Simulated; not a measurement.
A nudged elastic band was laid between two geometries of C₂H₇AlBrF (12 atoms, charge 0, multiplicity 1).

Method: RKS PBE0-D4/def2-SVP.

```
movable images  : 7
climbing image  : yes
spring          : 5.0 eV/Å²
optimiser       : quadratic models (default)
start path      : through a guess of the saddle point
force threshold : 0.2 eV/Å
iteration limit : 60
end points      : relaxed
```

Image 0:

```xyz
12
Properties=species:S:1:pos:R:3
Al 0.009 0.076 -0.071
F 0.006 -0.101 1.638
C 1.751 -0.101 -0.917
H 1.966 -1.158 -1.153
H 1.804 0.457 -1.866
H 2.562 0.259 -0.265
C -1.743 -0.019 -0.909
H -2.041 -1.071 -1.066
H -2.523 0.450 -0.287
H -1.756 0.470 -1.897
Br 0.086 2.793 0.861
H 0.058 1.703 1.819
```

Image 8:

```xyz
12
Properties=species:S:1:pos:R:3
Al 0.021 0.570 -0.273
F 0.013 0.096 1.707
C 1.751 -0.047 -0.912
H 1.792 -1.146 -0.993
H 1.957 0.357 -1.918
H 2.576 0.277 -0.258
C -1.740 0.041 -0.904
H -1.849 -1.057 -0.940
H -2.547 0.441 -0.269
H -1.915 0.415 -1.927
Br 0.081 2.768 0.646
H 0.038 1.040 1.929
```

(1) Which bonds break or form, and what moves?

(2) What energy profile does the band end with?

(3) What is the geometry of the highest image?

Answers

(1) Bonds broken: Br11–H12. Bonds formed: F2–H12.

(2) The forces met the threshold. The highest image is number 3 of 0 to 8, 0.041 eV above the first end and 0.217 eV above the last; the last end lies 0.176 eV below the first. The threshold of 0.2 eV/Å is loose, so the images may lie well off the minimum-energy path. Another band between the same ends (7 images) ends at a top of the same energy, where a vibrational analysis finds 1 clearly imaginary mode. The orbitals stay closed-shell, which can raise the energy where a bond breaks towards radicals; this wasn't checked here.

```csv
image,path coordinate (Å),energy (eV),Br11–H12 (Å),F2–H12 (Å)
0,0.00,0.000,1.45,1.81
1,0.20,0.002,1.46,1.75
2,0.40,0.018,1.49,1.56
3,0.60,0.041,1.58,1.33
4,0.80,-0.028,1.75,1.12
5,1.00,-0.133,1.93,1.01
6,1.20,-0.165,2.04,0.99
7,1.39,-0.175,2.13,0.97
8,1.58,-0.176,2.15,0.97
```

(3) 
```xyz
12
Properties=species:S:1:pos:R:3:forces:R:3
Al 0.013 0.263 -0.134 0.00 0.01 0.01
F 0.005 0.049 1.652 0.00 0.00 -0.01
C 1.763 -0.064 -0.909 -0.01 -0.02 0.01
H 1.926 -1.143 -1.080 0.00 0.01 0.00
H 1.874 0.437 -1.884 0.00 0.01 0.00
H 2.573 0.293 -0.254 0.00 0.00 0.00
C -1.751 0.005 -0.904 0.01 -0.02 0.01
H -2.018 -1.066 -0.915 0.00 0.00 0.00
H -2.527 0.532 -0.328 -0.01 0.00 0.00
H -1.802 0.361 -1.945 0.00 0.01 0.00
Br 0.079 2.710 0.872 0.00 0.02 -0.02
H 0.041 1.378 1.717 0.00 -0.02 0.01
```

The run took 2.5 min on 4 threads of Arm Neoverse V1, with other jobs on the host, peak memory 0.35 GiB.
